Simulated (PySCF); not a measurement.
One ligand Y is varied and pulled off as a radical: Zn(CH3)1–Y. All species are isolated molecules in the gas phase. One relaxed conformer stands for each flexible species; it need not be the lowest. Multiplicities are imposed; where one is given, others were not computed. Strings in code marks are SMILES.

The HOMO–LUMO gap from two functionals at the same geometries (PBE-D3(BJ)/def2-SVP), both in PySCF: PBE-D3(BJ)/def2-TZVP and B3LYP-D3(BJ)/def2-TZVP. B3LYP has the VWN-RPA correlation part, as in Gaussian. 

| species | PBE-D3(BJ)/def2-TZVP (eV) | B3LYP-D3(BJ)/def2-TZVP (eV) |
|---|---|---|
| Y = F ([Zn(CH3)(F)]) | 6.24 | 7.71 |
| Y = Br ([Zn(CH3)(Br)]) | 5.45 | 6.94 |
| Y = OH ([Zn(CH3)(OH)]) | 5.19 | 7.01 |
| Y = NH2 ([Zn(CH3)(NH2)]) | 4.57 | 6.09 |
| Y = OCH3 ([Zn(CH3)(OCH3)]) | 4.49 | 6.24 |
| Y = SH ([Zn(CH3)(SH)]) | 4.79 | 6.20 |

Over these rows, drawn at random from the members with no instability flagged (it was tested for open shells, ions and some series alone), PBE minus B3LYP-D3(BJ): mean -1.58 eV, from -1.82 eV to -1.41 eV.
